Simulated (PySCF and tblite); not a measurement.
Results of a calculation; reference values are marked as such.
C₆H₆O₃, numbered as in [CH3:1][O:2][C:3](=[O:4])[c:5]1[cH:6][cH:7][cH:8][o:9]1.

First level. Free energies: PBE0-D3(BJ)/def2-SVPD (IEF-PCM, chloroform) on PBE0-D3(BJ)/def2-SVP structures plus GFN2-xTB thermal terms, symmetry and mirror images included. Conformers within 3 kcal/mol (GFN2-xTB free energy) were kept, 8 at most. GIAO shieldings: PBE0/pcSseg-1 (IEF-PCM, chloroform). Shifts are against TMS (¹H), TMS (¹³C) at the same level. (PySCF 2.14, tblite 0.8.)

It gives, at 298.15 K, with 2 conformers (largest weight 55 %): ¹H: 7.71 (H8, 1H), 7.56 (H6, 1H), 6.87 (H7, 1H), 3.89 (H1, 3H) ppm. ¹³C: 164.1 (C3), 153.0 (C8), 148.7 (C5), 126.9 (C6), 118.6 (C7), 52.7 (C1) ppm.

Second level: PBE0-D3(BJ)/def2-SVP geometries, energies PBE0-D3(BJ)/pcSseg-1 (IEF-PCM, cyclohexane), starting guess atom, shieldings PBE0/pcSseg-1 (IEF-PCM, cyclohexane), starting guess atom, on up to 4 of the same conformers.

(1) How do the averaged shifts change?

Shifts are unscaled: against experiment ¹³C can be off by 15 ppm or more and ¹H by 0.8 ppm.

Results:

(1) 
```json
{"signal": "H1", "first": "3.89", "second": "3.85", "change (ppm)": "-0.04"}
{"signal": "H6", "first": "7.56", "second": "7.49", "change (ppm)": "-0.07"}
{"signal": "H7", "first": "6.87", "second": "6.75", "change (ppm)": "-0.12"}
{"signal": "H8", "first": "7.71", "second": "7.59", "change (ppm)": "-0.12"}
{"signal": "C1", "first": "52.7", "second": "52.2", "change (ppm)": "-0.4"}
{"signal": "C3", "first": "164.1", "second": "163.2", "change (ppm)": "-0.9"}
{"signal": "C5", "first": "148.7", "second": "148.8", "change (ppm)": "0.1"}
{"signal": "C6", "first": "126.9", "second": "125.9", "change (ppm)": "-1.0"}
{"signal": "C7", "first": "118.6", "second": "117.9", "change (ppm)": "-0.7"}
{"signal": "C8", "first": "153.0", "second": "151.5", "change (ppm)": "-1.4"}
```

The largest weight becomes 53 %.

Cost: of two timed runs behind this (inputs of 15 atoms), the shorter took 41 s of wall time and the longer 2.2 min, on one thread of Arm Neoverse V2. The hosts were shared with other jobs, which can slow a run.
